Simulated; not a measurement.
Species: disilicon carbide, CSi$_{2}$ (charge 0, singlet). SMILES: [Si]=C=[Si]
Geometry: optimised at B3LYP-D3(BJ)/def2-TZVP.

Quantity: vertical electron affinity (to the doublet state of charge -1; a negative value means that the extra electron is unbound and the number depends on the basis; each state is the SCF solution reached for its spin; the UHF <S^2> is 1.07 for the doublet (pure: 0.75); for the doublet T1 is 0.052), in eV. Conventions: valence correlation only, UHF/UKS for unpaired electrons, spin-orbit terms neglected. No relativistic terms. Rows without aug- sets lack part of the diffuse shells that anions need, so they hang on the basis. CBS marks a two-point X^-3 extrapolation of the correlation energy; Hartree-Fock from the larger set. [CCSD(T)-MP2]/basis is that difference in the basis named.

| level | program | vertical electron affinity (eV) |
|---|---|---|
| HF/aug-cc-pV(D+d)Z | unnamed code | 0.56 |
| HF/aug-cc-pV(T+d)Z | unnamed code | 0.57 |
| HF/aug-cc-pV(Q+d)Z | unnamed code | 0.57 |
| SVWN5/def2-TZVPD | unnamed code | 1.01 |
| PBE/def2-TZVPD | unnamed code | 0.96 |
| r2SCAN/def2-TZVPD | unnamed code | 1.08 |
| PBE0/def2-TZVPD | unnamed code | 0.98 |

Q: What does RI-MP2/CBS(aug-cc-pV(T+d)Z,aug-cc-pV(Q+d)Z)+[CCSD(T)-MP2]/aug-cc-pV(T+d)Z give?

A: 0.89 eV
